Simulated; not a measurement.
Gas-phase electronic energies from the program, PBE0-D4/def2-TZVP geometries. CCSD(T)/CBS adds triple-zeta CCSD(T) − MP2 to the extrapolated MP2 energy (def2 sets, frozen cores). DFT in def2-TZVPP. B3LYP here is the variant with VWN-RPA as its local correlation; programs differ in this. Scalar relativity is left out up to krypton.

Reaction (redistribution): `Cl[BH][ZnH]` + `BSB` → `B[S][ZnH]` + `BBCl`

```json
{"level": "revPBE-D4", "ΔE (kcal/mol)": "-8.3", "difference from CCSD(T)/CBS": "1.0"}
{"level": "B97M-V", "ΔE (kcal/mol)": "-11.0", "difference from CCSD(T)/CBS": "-1.7"}
{"level": "r2SCAN0-D4", "ΔE (kcal/mol)": "-10.8", "difference from CCSD(T)/CBS": "-1.5"}
{"level": "CAM-B3LYP-D4", "ΔE (kcal/mol)": "-9.1", "difference from CCSD(T)/CBS": "0.2"}
{"level": "B2PLYP", "ΔE (kcal/mol)": "-8.7", "difference from CCSD(T)/CBS": "0.6"}
{"level": "PBE-QIDH", "ΔE (kcal/mol)": "-9.6", "difference from CCSD(T)/CBS": "-0.3"}
{"level": "B3LYP", "ΔE (kcal/mol)": "-8.8", "difference from CCSD(T)/CBS": "0.5"}
{"level": "r2SCANh", "ΔE (kcal/mol)": "-10.6", "difference from CCSD(T)/CBS": "-1.3"}
{"level": "BHLYP", "ΔE (kcal/mol)": "-10.0", "difference from CCSD(T)/CBS": "-0.7"}
{"level": "CCSD/CBS(def2)", "ΔE (kcal/mol)": "-9.7", "difference from CCSD(T)/CBS": "-0.4"}
{"level": "CCSD(T)/CBS", "ΔE (kcal/mol)": "-9.3", "difference from CCSD(T)/CBS": "0"}
```

Largest T1 diagnostic among the species: 0.017.

From PBE to PBE0 (25 % exact exchange), in def2-TZVPP and without D4, ΔE moves by −0.9 kcal/mol. Leaving LDA and LC-ωPBE aside and taking each functional with its dispersion term where it has one, the values, not all of them listed here, spread over 3.0 kcal/mol, from B97M-V to BLYP-D4.

Wall-clock times of runs on species here (5 to 7 atoms): revPBE-D4/def2-TZVPP single point (4 runs), 1.1 to 1.7 s each; PBE-D4/def2-TZVPP single point (4 runs), 1.4 to 2.1 s each; PBE0-D4/def2-TZVPP single point (4 runs), 1.4 to 2.5 s each; r2SCAN0-D4/def2-TZVPP single point (4 runs), 2.7 to 4.7 s each; CCSD(T)/def2-TZVPP single point (2 runs), 9 to 13 s each; PBE0-D4/def2-TZVP vibrational analysis (4 runs), 34 to 59 s each. They ran on 2 threads of AMD EPYC 7R13 or Arm Neoverse V1. The hosts were shared, so the times are rough. The program was a development build.
